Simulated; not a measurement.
PBE exchange is replaced step by step with exact exchange (0 % is PBE, 25 % PBE0; no dispersion term), basis def2-TZVP. System: Li7H6 (the lowest doublet isomer of a short search). The state is a doublet with charge 0. Geometry: PBE-D4/def2-TZVP, each spin state at its own.

The relaxed quartet has other bonds than the doublet, so its gap is one between isomers.

Geometry of the doublet:

Cartesian coordinates in Å:
```
Li -0.547 0.652 -1.938
Li -1.840 0.773 0.129
Li 0.416 -1.524 -1.148
Li 0.086 1.616 1.364
Li 1.534 1.047 -0.601
Li 0.936 -0.735 1.548
Li -1.281 -1.534 0.698
H -1.360 -0.696 -0.955
H 1.109 -0.073 -1.936
H -0.308 1.718 -0.446
H -0.871 0.041 1.576
H 0.420 -2.125 0.538
H 1.706 0.839 1.170
```

In the quartet, H11 and H13 lie 0.77 Å apart (atoms count from 1), so H2 has formed as a molecule. The structure comes from a short search, and lower isomers may exist.

HOMO and LUMO are taken over both spins.

```tsv
exact exchange (%)	HOMO (eV)	LUMO (eV)	gap (eV)	⟨S²⟩	quartet − doublet (kJ/mol)
0	-2.21	-1.69	0.52	0.751	230.7
5	-2.28	-1.58	0.70	0.751	230.9
15	-2.41	-1.35	1.07	0.751	231.3
25	-2.55	-1.12	1.43	0.751	231.7
35	-2.69	-0.90	1.79	0.751	232.2
50	-2.91	-0.57	2.33	0.751	233.2
```

Q: Fit a straight line to the column «quartet − doublet (kJ/mol)» against the share of exact exchange and predict its value at 10 %.

A: With x = exact exchange (%) and y = quartet − doublet (kJ/mol): mean x = 21.67, mean y = 231.7; Σ(x − x̄)(y − ȳ) = 86.83, Σ(x − x̄)² = 1783; slope b = 0.0487, intercept a = ȳ − b·x̄ = 230.6. The residuals of the fitted rows reach 0.2. At x = 10 the line gives 230.6 + (0.0487 × 10) = 231.1; the run gave 231.1, the same within rounding.

Cost: 14 timed runs behind this (inputs of 13 atoms) took 3.3 to 4.7 s of wall time each (median 4.2 s), on 2 threads of Arm Neoverse V2. Launch command: `dft run in.yaml --threads 2 --pin off --events-out ev --progress --plain --max-ram 4352MiB`. The hosts were shared with other jobs. The program was a development build.
